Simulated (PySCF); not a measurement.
C₂H₄N₃ (SMILES c1nc[nH+][nH]1), charge +1, singlet, at a GFN2-xTB geometry, atoms displaced at random by about 0.03 Å a coordinate.

The PySCF input:
```python
from pyscf import gto, scf, dft

mol = gto.M(
    atom='''
C    -0.685523   -0.884682   -0.081563
N     0.542171   -1.024658   -0.258951
C     1.073467    0.095187   -0.072473
N     0.173737    1.067841    0.139102
N    -0.986116    0.395669    0.175968
H    -1.443664   -1.712275   -0.135824
H     2.182294    0.337823   -0.114325
H     0.236192    2.077595    0.277141
H    -1.871663    0.907000    0.269986
''',
    basis='sto-3g',
    charge=1,
    spin=0,
    verbose=4,
)

mf = dft.RKS(mol)
mf.xc = 'r2scan'
mf.kernel()
g = mf.nuc_grad_method()
grad = g.kernel()
```

Give the total energy at the level PySCF with R2SCAN/STO-3G, gradient.

-239.3625 Eh

What is the computed number of basis functions (R2SCAN/STO-3G, gradient)?

29

Give the Mulliken (on the basis functions themselves) charges in atom order at the level R2SCAN/STO-3G, gradient.

C1 0.19, N2 -0.21, C3 0.19, N4 -0.14, N5 -0.14, H6 0.20, H7 0.20, H8 0.35, H9 0.35

Predict the HOMO energy from R2SCAN/STO-3G, gradient.

-11.46 eV

What nuclear repulsion energy does R2SCAN/STO-3G, gradient give?

178.6308 Eh

Predict the HOMO-LUMO gap from R2SCAN/STO-3G, gradient.

4.85 eV
